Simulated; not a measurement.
The numbers below are computed, except where a source is named.
Species: Cu3+. Configuration: [Ar] 3d7.75 4d0.25 (fractional occupations, a model configuration). Level of theory: non-relativistic Kohn-Sham, PW91, spin-polarised, spherical densities, point nucleus; open shells are filled with parallel spins first (a radial shooting solver on a logarithmic mesh with Libxc functionals).

Unscreened Slater integrals over Kohn-Sham orbitals (hartree). They are taken over the spin-up orbitals. Empty in this configuration: 4s.

integral      value
F0(4d,4d)   0.27000
F2(4d,4d)   0.14135
F4(4d,4d)  0.094284
F0(4d,3d)   0.36153
F2(4d,3d)  0.061299
F4(4d,3d)  0.026808
G0(4d,3d)  0.025978
G2(4d,3d)  0.025832
G4(4d,3d)  0.018606
F0(4d,3p)   0.36456
F2(4d,3p)  0.053900
G1(4d,3p)  0.024154
G3(4d,3p)  0.018263
F0(4d,3s)   0.36551
G2(4d,3s)  0.021109
F0(4d,4s)   0.32005
G2(4d,4s)   0.10772
F0(3d,3d)    1.1063
F2(3d,3d)   0.51689
F4(3d,3d)   0.32254
F0(3d,3p)    1.1592
F2(3d,3p)   0.55109
G1(3d,3p)   0.67796
G3(3d,3p)   0.41384
F0(3d,3s)    1.1757
G2(3d,3s)   0.51417
F0(3d,4s)   0.54933
G2(3d,4s)  0.060317
F0(3p,3p)    1.2262
F2(3p,3p)   0.61383
F0(3p,3s)    1.2439
G1(3p,3s)   0.82348
F0(3p,4s)   0.55719
G1(3p,4s)  0.039652
F0(3s,3s)    1.2633
F0(3s,4s)   0.55892
G0(3s,4s)  0.028978
F0(4s,4s)   0.43728

Derived for the open shells (J is the average intra-shell exchange parameter used in DFT+U). 3d: Racah B = F2/49 - 5 F4/441 = 0.006892 hartree, C = 35 F4/441 = 0.02560 hartree, C/B = 3.71, F4/F2 = 0.624, J = (F2 + F4)/14 = 0.05996 hartree. 4d: Racah B = F2/49 - 5 F4/441 = 0.001816 hartree, C = 35 F4/441 = 0.007483 hartree, C/B = 4.12, F4/F2 = 0.667, J = (F2 + F4)/14 = 0.01683 hartree.

The run behind this took 0.17 s of wall time on one thread (processor not recorded).
